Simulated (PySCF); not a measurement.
**Electric field gradients and quadrupole coupling constants**

Species: C5H13OPSi.
Z-matrix (Å and degrees, GFN2-xTB geometry), rows numbered from 1:
```
C 
Si  1  1.8959
C   2  1.9034  1  110.17
C   3  1.5194  2  110.83  1   172.76
P   4  1.8237  3  113.16  2   -57.99
O   5  1.4657  4  113.90  3  -172.68
C   5  1.8240  4  108.18  3    59.48
C   7  1.5194  5  113.12  4   -59.45
H   1  1.0854  2  112.20  3   -59.83
H   1  1.0839  2  110.78  3    60.60
H   1  1.0839  2  110.69  3   179.81
H   2  1.4763  1  111.04  3  -120.24
H   3  1.0914  2  111.06  1   -65.40
H   3  1.0917  2  110.13  1    52.29
H   4  1.0957  3  112.34  2  -177.97
H   4  1.0951  3  111.69  2    61.74
H   5  1.4003  4  102.94  3   -49.00
H   7  1.0957  5  106.01  4   176.92
H   7  1.0950  5  106.20  4    63.32
H   8  1.0913  2  110.95  1    65.23
H   8  1.0917  2  110.10  1   -52.37
```

Field gradients from the PBE0/pcSseg-1 density (PySCF, non-relativistic), principal values in atomic units, ordered |Vxx| ≤ |Vyy| ≤ |Vzz|:

```csv
atom,Vxx,Vyy,Vzz
O6,-0.3868,-0.4647,0.8516
```

**Question.** Find the asymmetry η = (Vxx − Vyy)/Vzz and the couplings χ = eQV/h (234.96 MHz × Q in barn × V in au), with Q(17O) = −0.0256 b.

**Answer.** 
```json
{"atom": "O6", "environment": "phosphoryl oxygen", "nucleus": "17O", "η": "0.09", "χzz (MHz)": "-5.12", "χxx (MHz)": "2.33", "χyy (MHz)": "2.80"}
```

**Question.** What is Vzz at O6 in SI units (1 au = 9.71736 × 10²¹ V/m²)?

**Answer.** 0.8516 au = 8.275 × 10²¹ V/m².

**Question.** And the gradient at the other heavy atoms, for which no coupling is worked out here?

**Answer.** 
```json
{"atom": "C1", "environment": "Si-methyl carbon", "Vzz (au)": "-0.056", "η": "0.06"}
{"atom": "Si2", "environment": "SiH silicon", "Vzz (au)": "-0.040", "η": "0.28"}
{"atom": "C3", "environment": "sp3 carbon bound to silicon", "Vzz (au)": "-0.108", "η": "0.96"}
{"atom": "C4", "environment": "sp3 carbon bound to phosphorus", "Vzz (au)": "-0.043", "η": "0.95"}
{"atom": "P5", "environment": "phosphoryl phosphorus", "Vzz (au)": "-0.353", "η": "0.36"}
{"atom": "C7", "environment": "sp3 carbon bound to phosphorus", "Vzz (au)": "-0.043", "η": "0.94"}
{"atom": "C8", "environment": "sp3 carbon bound to silicon", "Vzz (au)": "-0.108", "η": "0.96"}
```

**Question.** What couplings would deuterons (Q(2H) = 0.00286 b) have in place of the hydrogens, at this geometry?

**Answer.** 
| atom | bonded to | bond length (Å) | Vzz (au) | η | χzz (kHz) |
| --- | --- | --- | --- | --- | --- |
| H9 | C1 | 1.085 | 0.3269 | 0.01 | 220 |
| H10 | C1 | 1.084 | 0.3295 | 0.01 | 221 |
| H11 | C1 | 1.084 | 0.3294 | 0.01 | 221 |
| H12 | Si2 | 1.476 | 0.1543 | 0.01 | 104 |
| H13 | C3 | 1.091 | 0.3121 | 0.03 | 210 |
| H14 | C3 | 1.092 | 0.3099 | 0.04 | 208 |
| H15 | C4 | 1.096 | 0.2983 | 0.01 | 200 |
| H16 | C4 | 1.095 | 0.2989 | 0.01 | 201 |
| H17 | P5 | 1.400 | 0.1825 | 0.01 | 123 |
| H18 | C7 | 1.096 | 0.2983 | 0.01 | 200 |
| H19 | C7 | 1.095 | 0.2990 | 0.01 | 201 |
| H20 | C8 | 1.091 | 0.3123 | 0.03 | 210 |
| H21 | C8 | 1.092 | 0.3100 | 0.04 | 208 |

Geometry: GFN2-xTB, one conformer, isolated molecule. GFN2-xTB bond lengths can be off by several hundredths of an ångström, more for odd bonds, and the gradients follow them. With so small a basis the couplings can be 20 % off.

These values come from a run that also computed NMR shieldings. Hardware: one thread of an Arm Neoverse V1, shared host with 32 logical CPUs at a one-minute load of 16. Cost: 39 s, 0.94 GiB resident at most.
